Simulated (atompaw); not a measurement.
## How hard is this technetium PAW (atompaw) potential?

```
Element                 : technetium (Tc)
Generator               : atompaw 4.2.0.5
Type                    : PAW
Functional              : PBE
Relativity              : non-relativistic
Frozen core             : [Ar] 3d10
Valence charge          : 15
Reference configuration : 4s2 4p6 4d5 5s2 5p0
Partial waves           : 4s (bound): rc 2.05 bohr; 5s (bound): rc 2.35 bohr; 4p (bound): rc 1.85 bohr; 5p (bound, empty): rc 2.35 bohr; 4d (bound): rc 2.35 bohr; 4d channel at 2.15 Ry: rc 2.35 bohr
Local potential         : bessel scheme, radius 1.70 bohr
Core correction         : smooth core density matched at 2.15 bohr
Augmentation charge     : besselshape compensation charge, radius 2.15 bohr; PAW radius 2.35 bohr; waves and projectors: custom rrkj vanderbiltortho
```

The pseudo-atom Hamiltonian at the reference potential is diagonalised in spherical Bessel functions j_l(qr) that vanish at 20 bohr, with q² up to the cutoff. All-electron valence levels (Ry): 4s -5.1034, 5s -0.3520, 4p -3.2826, 5p -0.1068, 4d -0.5295.

**Question.** How do the lowest levels (Ry) of each channel move with the cutoff, and are there ghosts?

**Answer.**

```json
{"cutoff (Ry)": "8", "s #1": "-5.0285", "s #2": "-0.3518", "p #1": "-1.4268", "p #2": "-0.1024", "p #3": "0.0462", "d #1": "-0.1940", "d #2": "0.0565", "f #1": "0.1064", "Σ f·Δε (mRy)": "12963.2"}
{"cutoff (Ry)": "10", "s #1": "-5.0857", "s #2": "-0.3518", "p #1": "-2.4983", "p #2": "-0.1064", "p #3": "0.0455", "d #1": "-0.4024", "d #2": "0.0536", "f #1": "0.1064", "Σ f·Δε (mRy)": "5378.1"}
{"cutoff (Ry)": "12", "s #1": "-5.1004", "s #2": "-0.3519", "p #1": "-2.9823", "p #2": "-0.1067", "p #3": "0.0454", "d #1": "-0.4919", "d #2": "0.0530", "f #1": "0.1064", "Σ f·Δε (mRy)": "1996.5"}
{"cutoff (Ry)": "18", "s #1": "-5.1029", "s #2": "-0.3520", "p #1": "-3.2647", "p #2": "-0.1068", "p #3": "0.0454", "d #1": "-0.5289", "d #2": "0.0529", "f #1": "0.1064", "Σ f·Δε (mRy)": "112.0"}
{"cutoff (Ry)": "21", "s #1": "-5.1031", "s #2": "-0.3520", "p #1": "-3.2784", "p #2": "-0.1068", "p #3": "0.0454", "d #1": "-0.5292", "d #2": "0.0529", "f #1": "0.1064", "Σ f·Δε (mRy)": "28.0"}
{"cutoff (Ry)": "25", "s #1": "-5.1033", "s #2": "-0.3520", "p #1": "-3.2819", "p #2": "-0.1068", "p #3": "0.0454", "d #1": "-0.5292", "d #2": "0.0529", "f #1": "0.1064", "Σ f·Δε (mRy)": "6.7"}
{"cutoff (Ry)": "30", "s #1": "-5.1034", "s #2": "-0.3520", "p #1": "-3.2819", "p #2": "-0.1068", "p #3": "0.0454", "d #1": "-0.5294", "d #2": "0.0529", "f #1": "0.1064", "Σ f·Δε (mRy)": "4.8"}
{"cutoff (Ry)": "35", "s #1": "-5.1034", "s #2": "-0.3520", "p #1": "-3.2823", "p #2": "-0.1068", "p #3": "0.0454", "d #1": "-0.5295", "d #2": "0.0529", "f #1": "0.1064", "Σ f·Δε (mRy)": "2.4"}
{"cutoff (Ry)": "45", "s #1": "-5.1034", "s #2": "-0.3520", "p #1": "-3.2826", "p #2": "-0.1068", "p #3": "0.0454", "d #1": "-0.5295", "d #2": "0.0529", "f #1": "0.1064", "Σ f·Δε (mRy)": "0.6"}
{"cutoff (Ry)": "50", "s #1": "-5.1034", "s #2": "-0.3520", "p #1": "-3.2826", "p #2": "-0.1068", "p #3": "0.0454", "d #1": "-0.5295", "d #2": "0.0529", "f #1": "0.1064", "Σ f·Δε (mRy)": "0.4"}
{"cutoff (Ry)": "55", "s #1": "-5.1034", "s #2": "-0.3520", "p #1": "-3.2826", "p #2": "-0.1068", "p #3": "0.0454", "d #1": "-0.5295", "d #2": "0.0529", "f #1": "0.1064", "Σ f·Δε (mRy)": "0.4"}
{"cutoff (Ry)": "400", "s #1": "-5.1034", "s #2": "-0.3520", "p #1": "-3.2826", "p #2": "-0.1068", "p #3": "0.0454", "d #1": "-0.5296", "d #2": "0.0529", "f #1": "0.1064", "Σ f·Δε (mRy)": "0.0"}
```

Result: no extra level below or beside the all-electron valence levels (s, p, d, f tested); 10 mRy is reached at 25 Ry and 1 mRy at 45 Ry.

Cost: the atompaw run behind this took 0.83 s on one thread (processor not recorded).
